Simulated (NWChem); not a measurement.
Molecule: CH₅AlCl₂O; SMILES of its parts CO.[Cl][AlH][Cl]

```xyz
10

Al    -0.2132     0.2376     0.5961
H     -0.4605     0.1468     2.1481
Cl     0.4259     2.1032    -0.2493
Cl    -1.4522    -0.9456    -0.6752
C      1.7741    -1.9544    -0.0945
O      1.5294    -0.5871     0.2475
H      1.3311    -2.1967    -1.0705
H      1.3001    -2.5680     0.6805
H      2.8563    -2.1403    -0.0919
H      2.0164     0.0337    -0.3186
```
Atoms are numbered in this order, from 1.

Computed with NWChem. Pople sets run with spherical d functions. All runs use the structure optimised with PBE0/def2-SVP. Atomic charges in e: unrestrained fits to the electrostatic potential beside Mulliken populations; buried atoms are poorly determined by the fit.

Task: What does the run give for Hartree-Fock/6-31G*? Quantities: ESP Al1; Mulliken Al1; ESP Cl3; Mulliken Cl3; ESP Cl4; Mulliken Cl4; ESP C5; Mulliken C5; ESP O6; Mulliken O6; relative RMS misfit of the potential (%).

Result: 
| Item | Result |
|---|---|
| ESP Al1 | 0.88 |
| Mulliken Al1 | 0.87 |
| ESP Cl3 | -0.43 |
| Mulliken Cl3 | -0.44 |
| ESP Cl4 | -0.41 |
| Mulliken Cl4 | -0.43 |
| ESP C5 | 0.25 |
| Mulliken C5 | -0.19 |
| ESP O6 | -0.53 |
| Mulliken O6 | -0.83 |
| relative RMS misfit of the potential (%) | 18 |
